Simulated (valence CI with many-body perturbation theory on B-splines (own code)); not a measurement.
**Questions on Lv103+**

Level of theory: configuration interaction combined with many-body perturbation theory (CI+MBPT): three valence electrons over a frozen Dirac-Fock core [Ne], radial functions for each j: 11 s, 11 p, 10 d, 8 f, 5 g, 2 h, with the one-electron correlation potential Σ1, the two-electron term Σ2, the three-electron term Σ3, Breit, model QED; selected CI, second order for the rest, scaled by the run's own slope (own B-spline code, finite nucleus).

The last digits are not significant, and no measured levels were compared; by estimate large intervals hold to a few tenths of a per cent, small ones and those within an open d or f shell to about a per cent. The start configuration was taken from a lighter ion of the sequence.

Levels are named by their leading jj configuration (3d3/2^4 stands for four electrons in 3d with j = 3/2), which in mixed levels can hold well under half, so a name can repeat and another be missing.

Rates and lifetimes use the calculated energies. Strong lines usually hold to 10 to 20 %, long lifetimes can be off by a factor of two.

**Question.** What is the ground level?

**Answer.** (3s^2 3p1/2) J=1/2, composition 100 % 3s2.3p 2P°, g = 0.607.

**Question.** What is the ionisation energy?

**Answer.** 21684 eV.

**Question.** Name the longest-lived excited levels whose lifetime is computed, and their main decay.

**Answer.** (3s 3p1/2 3p3/2) J=5/2 at 32437 × 10³ cm⁻¹ lives 12.1 ps, mostly by E2 to (3s 3p1/2^2) J=1/2; (3s 3p1/2^2) J=1/2 at 2651.5 × 10³ cm⁻¹ lives 10.8 ps, mostly by E1 to (3s^2 3p1/2) J=1/2; (3s 3p1/2 3d3/2) J=5/2 at 35436 × 10³ cm⁻¹ lives 6.71 ps, mostly by E2 to (3s^2 3p1/2) J=1/2.

**Question.** Where does the other parity begin?

**Answer.** At (3s 3p1/2^2) J=1/2, 2651.5 × 10³ cm⁻¹.

**Question.** Among levels below 110910 × 10³ cm⁻¹, which E1 lines absorb most strongly from the ground level?

**Answer.** to (3s^2 3d3/2) J=3/2 at 0.2990 nm, f = 1.15; to (3s 3p1/2 3p3/2) J=1/2 at 0.3042 nm, f = 0.426; to (3s 3p1/2 4p1/2) J=3/2 at 0.1177 nm, f = 0.189.

A run of the calculation behind this took 74 s on one thread of Arm Neoverse V1. The host was shared, so the time is rough.
